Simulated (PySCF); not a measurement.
Point groups of optimised structures. Method: PBE0-D3(BJ)/def2-SVP geometry optimisation, gas phase (PySCF). The symmetry is that of the one conformer found, every atom within 0.08 Å of its image; none is proved a minimum here.

Q: Point group, rotor type and polarity of `Cl[Se]Cl`?

A: C2v; asymmetric top; symmetry number 2; 4 operations, which sort the 3 atoms into 2 sets; dipole 1.19 D, along b, the twofold axis.

Q: Point group, rotor type and polarity of `[F:1][C@@H:2]1[CH2:3][C@H:4]1[CH:5]([Cl:6])[Cl:7]` with C3–C4–C5–Cl6 -81°?

A: C1; asymmetric top; symmetry number 1; this conformer is chiral (no improper operation); dipole 1.97 D; A, B, C = 2551, 1127, 822.7 MHz.

Q: `[CH3:1][CH2:2][CH2:3][CH3:4]` with C1–C2–C3–C4 180°: symmetry, top, dipole?

A: C2h; near-prolate asymmetric top; symmetry number 2; 4 operations, which sort the 14 atoms into 5 sets; dipole forbidden by symmetry (computed 0.00 D).

Cost: 3 timed runs behind this (PBE0-D3(BJ)/def2-SVP geometry optimisation; inputs of 3 to 14 atoms) took 5.7 s to 2.2 min of wall time each, on one thread of AMD EPYC 9R45 (where recorded). Some hosts were shared, so the times are rough.
